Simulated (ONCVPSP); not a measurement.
## Scattering properties, ONCV potential for U

uranium (U), optimised norm-conserving Vanderbilt (ONCV), made with ONCVPSP 4.0.1 (PW91, scalar-relativistic). Core [Xe] 4f14 5d10, reference 5f3 6s2 6p6 6d1 7s2. Waves: 6s+7s: rc 2.70 bohr, ncon 3, nbas 7, qcut 5.2 1/bohr, 2 projectors; 6p: rc 2.50 bohr, ncon 3, nbas 8, qcut 4.6 1/bohr, 2 projectors, debl 0.7 Ha; 6d: rc 4.00 bohr, ncon 4, nbas 8, qcut 4.7 1/bohr, 2 projectors, debl 0.9 Ha; 5f: rc 1.85 bohr, ncon 4, nbas 8, qcut 9.7 1/bohr, 2 projectors, debl 2.4 Ha. Local part: polynomial inside 1.80 bohr (lpopt 2, dvloc0 0 Ha). Core correction: polynomial model core, fcfact 0.3.

In the p channel the program set the typed energies aside and used -0.855, 0.250 Ha.

The phase is arctan(r·R′/R) of the radial function R(r), unwrapped; energies in Ha, scanned from -3 to 5 Ha. A pole is an energy at which the radial function vanishes at the test radius. The pseudo phase is shifted by a multiple of π to meet the all-electron one at the reference energy, and phase errors are pseudo minus all-electron; the curves can meet again beyond the range given. Levels narrower than the energy grid can be missing from the lists of poles.

```json
{"channel": "s", "radius (bohr)": "2.74", "reference energy (Ha)": "-0.16", "poles, all-electron": "-1.69, 1.91", "poles, pseudo": "-1.69, 1.85, 4.05", "unbroken range about the reference energy with phases within 0.05 rad": "below 2.7", "phase error 1 Ha above the reference energy (rad)": "-0.002"}
{"channel": "p", "radius (bohr)": "2.53", "reference energy (Ha)": "-0.86", "poles, all-electron": "-0.48, 3.92", "poles, pseudo": "-0.48, 3.56", "unbroken range about the reference energy with phases within 0.05 rad": "below 3.9", "phase error 1 Ha above the reference energy (rad)": "+0.000"}
{"channel": "d", "radius (bohr)": "4.07", "reference energy (Ha)": "-0.09", "poles, all-electron": "0.06, 1.47, 3.75", "poles, pseudo": "0.06, 1.47, 3.49", "unbroken range about the reference energy with phases within 0.05 rad": "below 2.2", "phase error 1 Ha above the reference energy (rad)": "-0.000"}
{"channel": "f", "radius (bohr)": "1.88", "reference energy (Ha)": "-0.12", "poles, all-electron": "0.45", "poles, pseudo": "0.45", "unbroken range about the reference energy with phases within 0.05 rad": "the whole range", "phase error 1 Ha above the reference energy (rad)": "+0.000"}
```

Phases in the f channel:

```json
{"E (Ha)": "-2.98", "all-electron": "1.290", "pseudo": "1.290"}
{"E (Ha)": "-2.54", "all-electron": "1.256", "pseudo": "1.256"}
{"E (Ha)": "-2.10", "all-electron": "1.208", "pseudo": "1.208"}
{"E (Ha)": "-1.66", "all-electron": "1.129", "pseudo": "1.130"}
{"E (Ha)": "-1.22", "all-electron": "0.974", "pseudo": "0.975"}
{"E (Ha)": "-0.78", "all-electron": "0.528", "pseudo": "0.529"}
{"E (Ha)": "-0.34", "all-electron": "-0.753", "pseudo": "-0.752"}
{"E (Ha)": "0.10", "all-electron": "-1.387", "pseudo": "-1.387"}
{"E (Ha)": "0.54", "all-electron": "-1.604", "pseudo": "-1.604"}
{"E (Ha)": "0.98", "all-electron": "-1.740", "pseudo": "-1.740"}
{"E (Ha)": "1.42", "all-electron": "-1.878", "pseudo": "-1.878"}
{"E (Ha)": "1.86", "all-electron": "-2.085", "pseudo": "-2.085"}
{"E (Ha)": "2.30", "all-electron": "-2.528", "pseudo": "-2.528"}
{"E (Ha)": "2.74", "all-electron": "-3.425", "pseudo": "-3.424"}
{"E (Ha)": "3.18", "all-electron": "-4.069", "pseudo": "-4.067"}
{"E (Ha)": "3.62", "all-electron": "-4.334", "pseudo": "-4.331"}
{"E (Ha)": "4.06", "all-electron": "-4.465", "pseudo": "-4.462"}
{"E (Ha)": "4.50", "all-electron": "-4.543", "pseudo": "-4.539"}
{"E (Ha)": "4.94", "all-electron": "-4.596", "pseudo": "-4.592"}
```

The ONCVPSP run behind this took 5.1 s of wall time on one thread (processor not recorded).
